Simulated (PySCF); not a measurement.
## Computed structure and properties of [Hg(OH)(H2O)2]+

System: [Hg(OH)(H2O)2]+ (singlet); start: template (Cs). Method: PySCF 2.14.0, RKS r2SCAN, Hg def2-SVP with ECP60, O def2-SVP, H def2-SVP; non-relativistic Hamiltonian with scalar-relativistic core potentials where named; density fitting; no spin-orbit coupling.

Input of the relaxation:

```python
mol = gto.M(atom='''
Hg     0.02573     0.00000    -0.00138
O      1.83853     0.00000    -0.00138
H      2.73853     0.00000     0.34862
O     -1.00427     1.78400    -0.00138
H     -1.29927     2.29500     0.76862
H     -1.29927     2.29500    -0.77138
O     -1.00427    -1.78400    -0.00138
H     -1.29927    -2.29500     0.76862
H     -1.29927    -2.29500    -0.77138''',
    basis={'Hg': 'def2-SVP', 'O': 'def2-SVP', 'H': 'def2-SVP'},
    ecp={'Hg': 'def2-SVP'},
    charge=1, spin=0)
mf = dft.RKS(mol, xc='R2SCAN')
mf.grids.atom_grid = (50, 194)
mf = mf.density_fit()  # fitting sets: Hg def2-universal-JKFIT, O def2-universal-JKFIT, H def2-universal-JKFIT
mf.conv_tol = 1e-08; mf.max_cycle = 55
mf.kernel(dm0)  # dm0: converged density of the start geometry
# quasi-Newton relaxation in Cartesian coordinates to a largest gradient under 0.00045 Eh/bohr, steps kept in the point group
```

Run from Python with OMP_NUM_THREADS=2; the lines above give its settings. Where DIIS fails, smearing, a level shift and second-order steps follow.
It took 3 min on 2 threads of Arm Neoverse V2 (shared host), from the converged density of the start.

Course of the relaxation:

```tsv
step	energy above end (eV)	largest force component within the symmetry (eV/Å)
0	2.0489	5.666
1	1.1425	2.006
2	0.6035	1.724
3	0.3871	1.751
4	0.3079	1.362
5	0.3009	2.469
6	0.2173	1.917
7	0.1865	0.736
43	0.0005	0.050
44	0.0003	0.064
45	0.0002	0.035
46	0.0001	0.043
47	0.0000	0.010
48	0.0000	0.009
```
(The steps between are left out.)

Relaxed geometry (Cs):

```xyz
9

Hg    0.5637    0.0000   -0.0821
O     2.5139    0.0000   -0.4223
H     2.9674    0.0000    0.4401
O    -1.2659    1.4516   -0.0473
H    -1.9311    1.5447    0.6524
H    -1.1269    2.3440   -0.4042
O    -1.2659   -1.4516   -0.0473
H    -1.9311   -1.5447    0.6524
H    -1.1269   -2.3440   -0.4042
```

```tsv
contact	Å
Hg1–O2 (OH)	1.980
Hg1–O4 (H2O)	2.336
Hg1–O7 (H2O)	2.336
```

On the finer grid (75, 302):

The HOMO is -11.16 eV, the LUMO is -7.95 eV and the dipole about the centre of mass is 6.78 D. The set of Mulliken populations of Hg1 outside the core potential is s 2.94, p 6.33, d 9.95, f 0.01 and the D3(BJ) dispersion energy (not in the energies) is -0.038 eV.

```json
{"atom": "Hg1", "Mulliken (e)": "0.77", "Löwdin (e)": "0.55", "spin (e)": "0.00"}
{"atom": "O2", "Mulliken (e)": "-0.41", "Löwdin (e)": "-0.19", "spin (e)": "0.00"}
{"atom": "H3", "Mulliken (e)": "0.23", "Löwdin (e)": "0.11", "spin (e)": "0.00"}
{"atom": "O4", "Mulliken (e)": "-0.28", "Löwdin (e)": "0.00", "spin (e)": "0.00"}
{"atom": "H5", "Mulliken (e)": "0.24", "Löwdin (e)": "0.13", "spin (e)": "0.00"}
{"atom": "H6", "Mulliken (e)": "0.25", "Löwdin (e)": "0.14", "spin (e)": "0.00"}
{"atom": "O7", "Mulliken (e)": "-0.28", "Löwdin (e)": "0.00", "spin (e)": "0.00"}
{"atom": "H8", "Mulliken (e)": "0.24", "Löwdin (e)": "0.13", "spin (e)": "0.00"}
{"atom": "H9", "Mulliken (e)": "0.25", "Löwdin (e)": "0.14", "spin (e)": "0.00"}
```

No frequency check is given here. The steps kept the symmetry Cs of the start, so a lower state may lie off it.

Taking off one OH (charge -1, singlet; the rest: singlet) in vacuum, both parts rigid, costs 17.28 eV; the small basis without counterpoise inflates it. Most of it is the attraction of opposite charges; other ways to part are cheaper, and one spin state was tried for the rest.

Rigid scan of OH along the line from its metal, all other atoms held (where the atom bridges, its other bond changes as well):

(distance to O2 (Å), energy (eV)): (1.68, 1.562), (1.78, 0.575), (1.88, 0.120), (1.98, 0.000), (2.08, 0.085), (2.18, 0.288), (2.38, 0.857), (2.68, 1.749), (3.08, 2.685), (3.58, 3.412)

Taking off one H2O (charge 0, singlet; the rest: singlet) in vacuum, both parts rigid, costs 1.37 eV; the small basis without counterpoise inflates it.

Rigid scan of H2O along the line from its metal, all other atoms held (where the atom bridges, its other bond changes as well):

```json
{"distance to O4 (Å)": "2.04", "energy (eV)": "0.364"}
{"distance to O4 (Å)": "2.14", "energy (eV)": "0.135"}
{"distance to O4 (Å)": "2.24", "energy (eV)": "0.028"}
{"distance to O4 (Å)": "2.34", "energy (eV)": "0.000"}
{"distance to O4 (Å)": "2.44", "energy (eV)": "0.021"}
{"distance to O4 (Å)": "2.54", "energy (eV)": "0.071"}
{"distance to O4 (Å)": "2.74", "energy (eV)": "0.213"}
{"distance to O4 (Å)": "3.04", "energy (eV)": "0.441"}
{"distance to O4 (Å)": "3.44", "energy (eV)": "0.693"}
{"distance to O4 (Å)": "3.94", "energy (eV)": "0.910"}
```

One start shape was tried, so this needn't be the lowest isomer.
